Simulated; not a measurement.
A set of 12 reactions (ligand exchange), with CCSD(T)/CBS values in kJ/mol:

```
                                                                  reaction      ΔE
`[F][GeH2][SiH3]` + `[CH3][AlH][OH]` → `[CH3][AlH][O][SiH3]` + `[F][GeH3]`   -93.7
                             `C[O][Ge][S]C` + HCl → `C[O][Ge][Cl]` + CH₃SH   -37.1
     `C=C[Si@@H](O)O[Si@@H](C)O` + CH₃NH₂ → `CN[SiH](C)O` + `C=C[SiH](O)O`    65.7
                              `C=N[SiH2]Br` + CH₃NH₂ → `C=N[SiH2]NC` + HBr    37.6
                               `C=N[SiH2]Br` + `BO` → `BO[SiH2]Br` + `C=N`   -50.4
             `C[NH][Al]([NH2])[OH]` + H₂S → `[NH2][Al]([OH])[SH]` + CH₃NH₂   -31.1
    `BOB[SiH3]` + `[OH][In]([SH])[Br]` → `[SiH3][O][In]([SH])[Br]` + `BOB`  -127.0
            `O[SiH](O)O[SiH](F)F` + H₂Se → `F[SiH](F)[SeH]` + `O[SiH](O)O`    80.2
                                    `FC[SiH2]I` + HCl → `Cl[SiH2]I` + `CF`  -113.2
                           `FBB[SiH3]` + `N=C=CN` → `N=C=CNB[SiH3]` + `BF`  -174.8
                          `F[SiH2][GeH3]` + CH₃SH → `CS[SiH2][GeH3]` + H–F    59.0
                       `BB(C)I` + `C=C([SiH3])S` → `BSC(=C)[SiH3]` + `CBI`  -104.5
```

Gas-phase electronic energies from the program, PBE0-D4/def2-TZVP geometries. CBS: MP2 limit from def2 TZ/QZ plus the TZ coupled-cluster correction, frozen cores. This one scheme is used for every species. Functionals use def2-TZVPP. B3LYP here is the variant with VWN-RPA as its local correlation; programs differ in this. Elements past krypton have def2 core potentials. For Br, Ge, I, In, Se outer-core shells are correlated without core-valence functions, which leaves a few kJ/mol of doubt a bond. Scalar relativity is left out up to krypton. Each species was taken in one conformer, which may not be the lowest. Close contacts that the SMILES don't draw, and that count in the energies: I···B 2.66 Å in `BB(C)I`.

**Question.** Give the mean, mean absolute and largest difference (level minus CCSD(T)/CBS, kJ/mol) for: PBE-D4, B3LYP-D4, ωB97X-V, ωB97M-V, B2PLYP, PBE, r2SCAN, MP2/def2-TZVPP, SCS-MP2/def2-TZVPP, CCSD/def2-TZVPP, MP2/def2-QZVPP, HF/CBS(def2), MP2/CBS(def2), CCSD/CBS(def2). (An estimate is asked.)

**Answer.** The calculation gave: 
| level | mean | mean absolute | largest |
| --- | --- | --- | --- |
| PBE-D4 | 4.5 | 10.7 | 29.5 |
| B3LYP-D4 | 1.5 | 2.9 | 6.6 |
| ωB97X-V | 1.3 | 3.0 | 8.9 |
| ωB97M-V | 0.4 | 2.2 | 7.2 |
| B2PLYP | 0.1 | 3.0 | 14.1 |
| PBE | 4.9 | 10.9 | 31.4 |
| r2SCAN | 2.5 | 4.0 | 10.0 |
| MP2/def2-TZVPP | -3.0 | 4.1 | -11.0 |
| SCS-MP2/def2-TZVPP | -2.4 | 5.2 | -13.1 |
| CCSD/def2-TZVPP | 0.6 | 3.8 | 9.3 |
| MP2/def2-QZVPP | -3.3 | 4.1 | -9.8 |
| HF/CBS(def2) | -2.4 | 16.6 | 38.0 |
| MP2/CBS(def2) | -3.5 | 4.7 | -9.2 |
| CCSD/CBS(def2) | 0.2 | 2.4 | 5.8 |

The largest T1 diagnostic in the set is 0.016, for `N=C=CNB[SiH3]` (customary mark 0.02).

CCSD(T)/CBS is a level of theory with its own doubt, and the functionals carry their triple-zeta basis error, so these figures describe this set and don't rank the functionals.

Wall-clock times of runs on species here (2 to 18 atoms): PBE-D4/def2-TZVPP single point (43 runs), 0.2 to 5.5 s each on 2 to 4 threads, plus one NVIDIA H100 GPU for 2 of the runs; B3LYP-D4/def2-TZVPP single point (43 runs), 0.25 to 12 s each on 2 to 4 threads, plus one NVIDIA H100 GPU for 2 of the runs; wB97X-V/def2-TZVPP single point (43 runs), 0.4 to 18 s each on 2 to 4 threads, plus one NVIDIA H100 GPU for 2 of the runs; CCSD(T)/def2-QZVPP single point (13 runs), 0.75 s to 4 min each on 2 to 4 threads, plus one NVIDIA H100 GPU for 2 of the runs; PBE0-D4/def2-TZVP relaxation (43 runs), 0.6 s to 1.8 min each on 2 to 4 threads, plus one NVIDIA H100 GPU for 4 of the runs; PBE0-D4/def2-TZVP vibrational analysis (35 runs), 1.2 s to 3.7 min each on 2 to 4 threads, plus one NVIDIA H100 GPU for one of the runs. They ran on various AMD EPYC, Arm Neoverse and Intel Xeon processors (where recorded). Some hosts and some GPUs were shared, so the times are rough. The program was a development build.
